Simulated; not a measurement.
The numbers below are computed, except where a source is named.
Lv, configuration [Rn] 5f14 6d10 7s2 7p3.5 7d0.5 (fractional occupations, a model configuration).

Level of theory: scalar-relativistic Kohn-Sham, r2SCAN, spin-unpolarised, spherical densities, finite nucleus; meta-GGA in the generalised Kohn-Sham scheme; Fermi nuclear charge, rms radius 6.12 fm (estimated from 0.836 A^(1/3) + 0.57 fm) (a radial shooting solver on a logarithmic mesh with Libxc functionals).

Energy parts (eV):
part                       energy
total                 -1405520.17
kinetic                1924765.38
electron-nucleus      -3802837.89
Hartree                 492407.53
exchange-correlation    -19855.19

Orbitals (lengths in bohr, moments of r in powers of bohr; <r^-3> diverges for s and p1/2; r(max) is where P^2 peaks; r(90%) holds 90 % of the orbital's charge):
| orbital | occ. | eigenvalue (eV) | r(90%) | <r^-3> | r(max) |
|---|---|---|---|---|---|
| 1s | 2 | -212207.3 | 0.0176 | - | 0.004745 |
| 2s | 2 | -44058.97 | 0.0611 | - | 0.03185 |
| 2p | 6 | -32180.30 | 0.0654 | 138400 | 0.03032 |
| 3s | 2 | -11944.94 | 0.149 | - | 0.09299 |
| 3p | 6 | -8787.011 | 0.168 | 37080 | 0.1029 |
| 3d | 10 | -7010.419 | 0.160 | 3061 | 0.08575 |
| 4s | 2 | -3495.223 | 0.307 | - | 0.2066 |
| 4p | 6 | -2473.948 | 0.352 | 10960 | 0.2345 |
| 4d | 10 | -1796.575 | 0.372 | 858.1 | 0.2377 |
| 4f | 14 | -1187.926 | 0.363 | 200.8 | 0.2000 |
| 5s | 2 | -949.8374 | 0.594 | - | 0.4110 |
| 5p | 6 | -609.2765 | 0.696 | 3181 | 0.4753 |
| 5d | 10 | -358.3896 | 0.794 | 224.5 | 0.5210 |
| 5f | 14 | -130.5293 | 0.955 | 40.60 | 0.5653 |
| 6s | 2 | -196.2360 | 1.18 | - | 0.8019 |
| 6p | 6 | -99.2554 | 1.49 | 700.9 | 0.9747 |
| 6d | 10 | -29.9588 | 2.06 | 33.53 | 1.213 |
| 7s | 2 | -24.8289 | 2.81 | - | 1.739 |
| 7p | 3.5 | -7.5715 | 4.31 | 72.88 | 2.459 |
| 7d | 0.5 | -0.3893 | 22.2 | 0.06281 | 14.07 |

The highest occupied level is 7d at -0.389 eV. The electron density at the nucleus is 5.914e+07 e/bohr^3 (large components only). Summed over all electrons, <r^2> = 214.5 bohr^2, which gives a Langevin (diamagnetic) susceptibility term of -170 x 10^-6 cm^3/mol. The density falls to 0.001 e/bohr^3 at r = 4.72 bohr.

The calculation behind this took 0.22 s on one thread (processor not recorded).
